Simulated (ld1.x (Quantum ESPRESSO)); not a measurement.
Pseudopotential generation for Mn (Z = 25): PAW, PBEsol, fully relativistic.

Mn, PAW, made with ld1.x (Quantum ESPRESSO) 7.5 (PBEsol, fully relativistic). Core [Ne], reference 3s2 3p6 3d5 4s2 4p0. Waves: 3s (bound): rcut 1.15, rcutus 1.20 bohr; 4s (bound): rcut 1.15, rcutus 1.20 bohr; 3p (bound): rcut 1.25, rcutus 1.45 bohr; 4p (bound, empty): rcut 1.25, rcutus 1.45 bohr; 3d (bound): rcut 1.35, rcutus 1.45 bohr; 3d channel at -0.15 Ry: rcut 1.35, rcutus 1.45 bohr. Local part: all-electron potential smoothed inside 1.15 bohr (lloc = -2). Core correction: a·sin(br)/r model core, default radius (core density twice the valence density). Augmentation charge: BESSEL, radius 1.15 bohr.

Open shells are filled in proportion to 2j + 1 (rel_dist='average').

All-electron outer shells of the reference configuration (PBEsol, scalar-relativistic, ld1.x):

| shell | level (eV) | outermost node (bohr) | outermost maximum (bohr) |
| --- | --- | --- | --- |
| 2s | -743.11 | 0.08 | 0.23 |
| 2p | -629.76 | – | 0.19 |
| 3s | -85.64 | 0.34 | 0.74 |
| 3p | -54.48 | 0.31 | 0.75 |
| 3d | -6.79 | – | 0.76 |
| 4s | -5.12 | 1.05 | 2.51 |
| 4p | -1.35 | 1.16 | 3.38 |

What the tests gave:

```json
{"Largest excitation error": "+1.0 meV (all-electron minus pseudo) for 3s2 3p6 3d4 4s0 4p0, out of 7 test configurations"}
```

The ghost test of this file was not conclusive.

Generation and tests took about 1.9 s on one core of a shared server CPU.
